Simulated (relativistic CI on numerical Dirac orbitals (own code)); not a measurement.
Calculated levels, Rn XIV

Calculated at this level of theory: Dirac-Coulomb-Breit CI, KLI orbitals optimised for each configuration, QED by a radiative potential, unscaled Slater integrals (own radial code, finite nucleus).

CI space (outside the closed core [Kr] 4d10 4f14): 5s²5p⁶5d⁵, 5s²5p⁶5d⁴5f, 5s²5p⁵5d⁶, 5s²5p⁶5d⁴6s, 5s²5p⁶5d⁴6p, 5s5p⁶5d⁶, 5s²5p⁶5d³6s6p, 5s²5p⁶5d³5f6s, 5s²5p⁶5d⁴7s, 5s²5p⁶5d³6s², 5s²5p⁶5d²5f6s², 5s²5p⁶5d²6s²6p, 5s²5p⁶5d²6s²7s, 5p⁶5d⁷, 5p⁵5d⁸. Double excitations out of closed p, d and f shells are left out; levels of such configurations are missing from the list, as are those of other unlisted configurations, and high levels can miss mixing partners.

The lowest level is 5s²5p⁶5d⁵ ⁶S5/2, with 40 % of that term; Hund's rules for 5s²5p⁶5d⁵ give ⁶S with J = 5/2, in agreement.

```
No.  Configuration  Term     J   E (eV)    %  Landé g  Lifetime (s)
  1      5s²5p⁶5d⁵    ⁶S   5/2   0.0000   40    1.621              
  2      5s²5p⁶5d⁵    ⁶S   5/2   3.6845   31    1.217      1.13e-03
  3      5s²5p⁶5d⁵    ⁴G   7/2   6.0223   43    1.145      1.91e-03
  4      5s²5p⁶5d⁵    ⁴D   3/2   6.1681   43    1.265      5.72e-04
  5      5s²5p⁶5d⁵    ⁴G  11/2   6.5026   49    1.151              
  6      5s²5p⁶5d⁵    ⁴G   9/2   7.1020   51    1.156      7.73e-02
  7      5s²5p⁶5d⁵    ⁴D   5/2   7.2724   38    1.138      1.68e-03
  8      5s²5p⁶5d⁵    ⁴P   1/2   7.6099   56    1.833      1.75e-02
  9      5s²5p⁶5d⁵    ²F   7/2   8.6567   32    1.130      7.21e-03
 10      5s²5p⁶5d⁵    ²D   5/2   9.5543   36    1.220      3.92e-04
 11      5s²5p⁶5d⁵    ²D   3/2  10.5491   52    0.805      2.07e-03
 12      5s²5p⁶5d⁵    ⁴D   7/2  10.5904   47    1.210      8.45e-04
 13      5s²5p⁶5d⁵    ²I  11/2  10.9420   57    1.064      1.12e-03
 14      5s²5p⁶5d⁵    ²G   9/2  11.3637   43    1.148      1.16e-03
 15      5s²5p⁶5d⁵    ⁴D   1/2  11.4441   73    0.652      6.38e-04
 16      5s²5p⁶5d⁵    ⁴P   3/2  11.8916   52    1.197      3.03e-04
 17      5s²5p⁶5d⁵    ²I  13/2  12.0653  100    1.076      5.11e-03
 18      5s²5p⁶5d⁵    ²F   5/2  12.3549   40    1.016      5.69e-04
 19      5s²5p⁶5d⁵    ²H   9/2  13.5390   52    1.108      4.11e-04
 20      5s²5p⁶5d⁵    ²G   7/2  13.9065   61    0.992      1.68e-03
 21      5s²5p⁶5d⁵    ⁴F   5/2  14.0739   56    1.038      4.36e-04
 22      5s²5p⁶5d⁵    ²D   3/2  14.7171   84    0.801      1.04e-03
 23      5s²5p⁶5d⁵    ²F   7/2  15.3589   48    1.062      6.32e-04
 24      5s²5p⁶5d⁵    ²S   1/2  15.3765   53    1.868      4.36e-04
 25      5s²5p⁶5d⁵    ⁴P   5/2  15.9232   34    1.220      1.83e-04
 26      5s²5p⁶5d⁵    ²G   9/2  16.7760   62    1.106      9.40e-04
 27      5s²5p⁶5d⁵    ⁴F   7/2  17.5332   36    1.196      2.69e-04
 28      5s²5p⁶5d⁵    ²H  11/2  18.1164   62    1.068      2.97e-04
 29      5s²5p⁶5d⁵    ²D   3/2  18.3440   53    0.889      2.06e-04
 30      5s²5p⁶5d⁵    ²D   5/2  19.3292   64    1.128      2.93e-04
 31      5s²5p⁶5d⁵    ²G   9/2  19.8231   77    1.113      3.91e-04
 32      5s²5p⁶5d⁵    ²P   3/2  20.1416   78    1.214      6.15e-04
 33      5s²5p⁶5d⁵    ²D   5/2  20.5166   62    1.111      3.53e-04
 34      5s²5p⁶5d⁵    ²G   7/2  21.0158   69    0.971      3.56e-04
 35      5s²5p⁶5d⁵    ²P   1/2  23.0885   74    0.978      3.00e-04
 36      5s²5p⁶5d⁵    ²D   5/2  25.5180   69    1.168      1.31e-04
 37      5s²5p⁶5d⁵    ²D   3/2  25.6984   77    0.887      1.99e-04
 38      5d⁴(3P)6s    ⁴P   1/2  58.6498   42    2.583      8.32e-07
 39      5d⁴(5D)6s    ⁶D   3/2  61.9306   69    1.789      1.07e-06
 40      5d⁴(5D)6s    ⁴D   1/2  63.6563   42    1.049      3.88e-07
 41      5d⁴(5D)6s    ⁶D   5/2  63.7926   72    1.552      1.07e-06
 42      5d⁴(5D)6s    ⁶D   7/2  64.6638   50    1.370      9.53e-07
 43      5d⁴(3F)6s    ⁴F   9/2  64.7937   34    1.298      7.31e-07
 44      5d⁴(5D)6s    ⁴D   3/2  65.7913   54    1.078      4.04e-07
 45      5d⁴(3H)6s    ⁴H   7/2  65.8840   31    0.999      5.31e-07
```

Energies count from the lowest computed level; lifetimes are radiative, by E1, M1, E2, M2, E3 decay to levels of this space only; some are left blank where a channel outside the calculation adds to the decay or the decay crosses a small, uncertain gap. Percentages are summed over parent terms; the parents shown are those of the largest component, closed shells are left out there.

The mean weight of the leading LS term, summed over parents, in these 45 levels is 54 %, and that of the leading jj configuration (from the same eigenvectors) 81 %, so jj coupling describes them better and the LS labels are nominal.

At this charge energies of transitions that change n are usually good to better than 1 %, and those within a shell (Δn = 0) to a few per cent. Terms inside the open d or f shell come out 10 to 20 % too wide with unscaled integrals. Levels and lines within the n = 5 or 6 shells can be off by up to 10 % or somewhat more, and those that change n by about 2 %, since core polarisation is missing.

LS names give the leading component of a level, which can be under half, so a name can repeat, a term be missing and a line seem to break the LS rules.

The calculation behind this took 2.1 s (wall time) on one thread of Intel Xeon Platinum 8375C (Ice Lake). The host was shared with other jobs, which can slow a run.
